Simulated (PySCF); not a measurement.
# Telling isomers of C₇H₆F₄ apart by NMR

PySCF calculation with J: B3LYP/pcJ-1 (spin–dipole term left out of most H,H and C,H couplings), geometry from PBE0-D3(BJ)/def2-SVP and NMR shieldings at PBE0/pcSseg-1/GIAO; non-relativistic Hamiltonian, no solvent, one conformer, equivalent nuclei averaged.

Scale: TMS for $^{1}$H and $^{13}$C (reference shieldings calculated alike). Multiplet labels drop J under 1 Hz and among equivalent protons, and merge close values. Unscaled 3J(H,H) run several per cent high. One-bond C–F couplings are unscaled and too large by tens of Hz. Shifts are as computed. Against solution values, carbons near 30 ppm lie about +2 ppm off and those near 130 ppm about +5 ppm (rms about the fit 1.9 ppm; single classes can miss by 10 ppm). Of 1328 compounds with measured shifts, 309 miss one by over three times the rms of a fit or turn the order of signals round; such compounds aren't used in these exercises. Signals without a measured value on file couldn't be tested in this way; 1H shifts scatter by 0.2 ppm about their fit, and single ones miss by 0.5 ppm.

(1) Tabulate the signals of `F[C@@H]1C=CCC=C1C(F)(F)F`, `F[C@@H]1C=C(C(F)(F)F)[C@@H]2C[C@H]12`, `F[C@@H]1C=C(C(F)(F)F)[C@H]2C[C@@H]12` and their relative energies.

(2) What is the quickest way to tell F[C@@H]1C=CCC=C1C(F)(F)F from F[C@@H]1C=C(C(F)(F)F)[C@@H]2C[C@H]12?

(3) What is the quickest way to tell F[C@@H]1C=CCC=C1C(F)(F)F from F[C@@H]1C=C(C(F)(F)F)[C@H]2C[C@@H]12?

Results:

(1) 
| SMILES | carbon types | δC | δH | E rel. (kcal/mol) |
| --- | --- | --- | --- | --- |
| F[C@@H]1C=CCC=C1C(F)(F)F | 2×C 4×CH 1×CH2 | 139.4, 134.9, 134.4, 133.4, 128.1, 78.9, 30.3 | 6.78 (m, 1H), 6.30 (m, 1H), 6.18 (m, 1H), 5.63 (m, 1H), 2.98 (m, 1H), 2.83 (m, 1H) | 0.0 |
| F[C@@H]1C=C(C(F)(F)F)[C@@H]2C[C@H]12 | 2×C 4×CH 1×CH2 | 152.9, 138.1, 126.8, 97.7, 24.1, 21.0, 17.6 | 5.91 (m, 1H), 5.91 (m, 1H), 1.98 (m, 1H), 1.71 (m, 1H), 0.93 (m, 1H), 0.88 (m, 1H) | 8.2 |
| F[C@@H]1C=C(C(F)(F)F)[C@H]2C[C@@H]12 | 2×C 4×CH 1×CH2 | 156.0, 137.1, 127.2, 96.0, 27.3, 24.9, 23.7 | 6.18 (m, 1H), 5.21 (m, 1H), 2.19 (m, 1H), 2.17 (m, 1H), 1.16 (m, 1H), 0.03 (m, 1H) | 7.0 |

Energies are electronic energies at PBE0/pcSseg-1 on these geometries, without zero-point or thermal terms, each for the one conformer computed, which needn't be the lowest.

(2) Both give the same number of carbon signals, with the same numbers of each carbon type, so the positions decide. The first has an allylic sp3 CH bonded to F at 78.9 ppm, the second a three-membered-ring carbon (CH) at 17.6 ppm. Their most deshielded carbons lie at 139.4 and 152.9 ppm. In the proton spectra the most deshielded non-exchanging signals are 6.78 (m, 1H) and 5.91 (m, 1H).

(3) Both give the same number of carbon signals, with the same numbers of each carbon type, so the positions decide. The first has an allylic sp3 CH bonded to F at 78.9 ppm, the second a three-membered-ring carbon (CH) at 23.7 ppm. Their most deshielded carbons lie at 139.4 and 156.0 ppm. In the proton spectra the most deshielded non-exchanging signals are 6.78 (m, 1H) and 6.18 (m, 1H).

Wall-clock times with 17 atoms in the input: PBE0/pcSseg-1 NMR shielding (3 runs), 18 to 28 s each; B3LYP/pcJ-1 indirect spin-spin coupling (3 runs), 66 to 80 s each. They ran on 2 threads of various Intel Xeon processors. The times give a sense of scale, and aren't a controlled comparison. The hosts were shared with other jobs.
